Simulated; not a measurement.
`[CH3][Sn]([OH])([F])[Cl]` → `[CH3][Sn][Cl]` + `OF` at 400 K and 1 bar (stannylene formation by 1,1-elimination).

Calculated with an electronic-structure code (gas phase, PBE0-D4/def2-TZVP geometries, no zero-point term in ΔE). CBS: MP2 limit from def2 TZ/QZ plus the TZ coupled-cluster correction, frozen cores. This one scheme is used for every species. def2 core potentials past Kr. For Sn outer-core shells are correlated without core-valence functions, which leaves a few kJ/mol of doubt a bond. Each species was taken in one conformer, which may not be the lowest.

```csv
species,CCSD(T)/CBS energy (Eh),H − E (kJ/mol),S (J/(mol·K))
`[CH3][Sn]([OH])([F])[Cl]`,-889.34819,175.8,434.9
`[CH3][Sn][Cl]`,-713.71101,117.5,344.7
`OF`,-175.42775,51.1,236.7
```

H − E and S are ideal-gas, rigid-rotor, harmonic terms from PBE0-D4/def2-TZVP, for one conformer and one mirror image of each species. 1 Eh = 2625.50 kJ/mol, R = 8.31446 J/(mol·K).

Question: By hand: ΔE, ΔH, ΔS and ΔG.

Answer: ΔE = (-713.71101) + (-175.42775) − (-889.34819) = 0.20943 Eh = 549.9 kJ/mol. Δ(H − E) = 117.5 + 51.1 − 175.8 = -7.2, so ΔH = 542.7 kJ/mol. ΔS = 344.7 + 236.7 − 434.9 = 146.5 J/(mol·K). ΔG = 542.7 − 400 × (146.5)/1000 = 484.1 kJ/mol.

Question: By hand: the equilibrium constant, and the temperature at which ΔG would vanish if ΔH and ΔS stayed fixed.

Answer: log₁₀ K = −ΔG/(RT ln 10) = -63.2. ΔG = 0 at ΔH/ΔS = 3704 K, far beyond where these terms or the molecules hold.

The number of gas molecules changes by +1, which sets the sign of ΔS. A doubt of 5 kJ/mol in ΔE shifts log₁₀ K by 0.7 here. Other conformers and mirror images would add mixing entropy, several J/(mol·K) or more a flexible species. Modes under 60 cm⁻¹, often nearly free rotors, make the harmonic entropy too high. These are equilibria of isolated gas molecules and say nothing of rates. Largest T1 diagnostic: 0.013 (customary marks: 0.02 for closed shells, 0.045 for open ones).

Wall times of runs on species here (3 to 9 atoms): PBE0-D4/def2-TZVP relaxation (3 runs), 2.3 s to 1.7 min each; PBE0-D4/def2-TZVP vibrational analysis (3 runs), 3.3 s to 2.2 min each. They ran on 2 to 4 threads of AMD EPYC 7R13 or Arm Neoverse V2. The hosts were shared, and the program was a development build.
